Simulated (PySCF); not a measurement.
NICS in isomers of C5H8N2S.

NICS = −σ at a ghost point: NICS(0) at the centroid of the ring atoms, NICS(1) 1 Å to either side along the normal of their mean plane, zz for the tensor component along that normal. Level: GIAO PBE0/pcSseg-1 (PySCF, non-relativistic, gas phase) on the GFN2-xTB geometries, one conformer each. Atom numbers follow the mapped SMILES.

Question: Order these rings by mean NICS(1)zz, lowest (most negative) first (ppm).
A. ring C3–N4–S5–N6–C7 in `[CH3:1][CH2:2][c:3]1[n:4][s:5][n:6][c:7]1[CH3:8]`
B. ring C3–C4–N5–S6–C7 in `[CH3:1][NH:2][c:3]1[cH:4][n:5][s:6][c:7]1[CH3:8]`
C. ring C4–N5–N6–C7–S8 in `[CH3:1][CH:2]([CH3:3])[c:4]1[n:5][n:6][cH:7][s:8]1`
D. ring C3–N4–N5–C6–S8 in `[CH3:1][CH2:2][c:3]1[n:4][n:5][c:6]([CH3:7])[s:8]1`
E. ring C4–N5–C6–N7–S8 in `[CH3:1][CH2:2][CH2:3][c:4]1[n:5][cH:6][n:7][s:8]1`

Answer: A (-31.1), E (-30.0), C (-28.7), B (-26.3), D (-24.1).

```json
{"SMILES": "CCc1nsnc1C", "ring": "5-membered ring with 2 N and S; formal bonds all aromatic", "NICS(0)": "-13.0", "NICS(1)": "-12.6", "NICS(1)zz": "-31.1", "HOMA": "–", "rms pucker (Å)": "0.00", "ring atoms with four or more neighbours": "0"}
{"SMILES": "CCCc1ncns1", "ring": "5-membered ring with 2 N and S; formal bonds all aromatic", "NICS(0)": "-12.7", "NICS(1)": "-12.0", "NICS(1)zz": "-30.0", "HOMA": "–", "rms pucker (Å)": "0.00", "ring atoms with four or more neighbours": "0"}
{"SMILES": "CC(C)c1nncs1", "ring": "5-membered ring with 2 N and S; formal bonds all aromatic", "NICS(0)": "-12.8", "NICS(1)": "-12.6", "NICS(1)zz": "-28.7", "HOMA": "0.70", "rms pucker (Å)": "0.00", "ring atoms with four or more neighbours": "0"}
{"SMILES": "CNc1cnsc1C", "ring": "5-membered ring with N and S; formal bonds all aromatic", "NICS(0)": "-12.8", "NICS(1)": "-11.2", "NICS(1)zz": "-26.3", "HOMA": "–", "rms pucker (Å)": "0.00", "ring atoms with four or more neighbours": "0"}
{"SMILES": "CCc1nnc(C)s1", "ring": "5-membered ring with 2 N and S; formal bonds all aromatic", "NICS(0)": "-11.0", "NICS(1)": "-11.2", "NICS(1)zz": "-24.1", "HOMA": "0.63", "rms pucker (Å)": "0.00", "ring atoms with four or more neighbours": "0"}
```

NICS(0) gives another order. The isotropic NICS(1) gives another order. HOMA uses Krygowski's 1993 parameters; it is left out where a ring has a four-coordinate atom, a triple bond, no multiple bond or a kind of bond without parameters. NICS(1) and NICS(1)zz are means over the two faces.

Time and hardware: 5 timed runs behind this (PBE0/pcSseg-1 NMR shielding; inputs of 16 atoms) needed 20 to 39 s of wall time each (median 32 s), on one thread of various AMD EPYC and Arm Neoverse processors (where recorded). Some machines were shared with other jobs, which can slow a run.
